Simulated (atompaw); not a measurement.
## Reading a pseudo-wave (Es)

Columns: radius, all-electron u(r) and pseudo u(r) of the 5f shell (level -4.62 eV) of einsteinium in the configuration [Xe] 4f14 5d10 5f11 6s2 6p6 6d0.5 7s1.5 7p0; LDA (PW92), scalar-relativistic, PAW (atompaw) scheme, atompaw 4.2.0.5.

```csv
r (bohr),all-electron,pseudo
0.115,-0.3048,0.0015
0.231,-0.5076,0.0232
0.346,-0.1357,0.1017
0.462,0.3610,0.2647
0.577,0.7266,0.4948
0.692,0.9269,0.7341
0.808,0.9998,0.9082
0.923,0.9919,0.9702
1.038,0.9401,0.9390
1.154,0.8670,0.8670
1.269,0.7878,0.7878
1.385,0.7086,0.7086
1.500,0.6346,0.6346
1.615,0.5668,0.5668
1.731,0.5053,0.5053
1.846,0.4509,0.4509
1.962,0.4023,0.4023
2.077,0.3597,0.3597
2.192,0.3220,0.3220
2.308,0.2885,0.2885
2.423,0.2592,0.2592
2.538,0.2332,0.2332
2.654,0.2101,0.2101
2.769,0.1897,0.1897
2.885,0.1714,0.1714
3.000,0.1554,0.1554
```

(1) How many radial nodes do the two functions have?

(2) At about which radius was the pseudo-wave matched?

(3) Is the pseudo-wave norm-conserving?

Answers

(1) The all-electron 5f function has n − l − 1 = 1; the pseudo-wave has 0, since the states of the same l below it are removed with the core.

(2) 1.15 bohr, where the columns begin to agree (steps of 0.12 bohr).

(3) No, it belongs to a PAW set: the norm inside the radius is not constrained, and the difference is carried by the augmentation charge.

The atompaw run behind this took 31 s on one thread (processor not recorded).
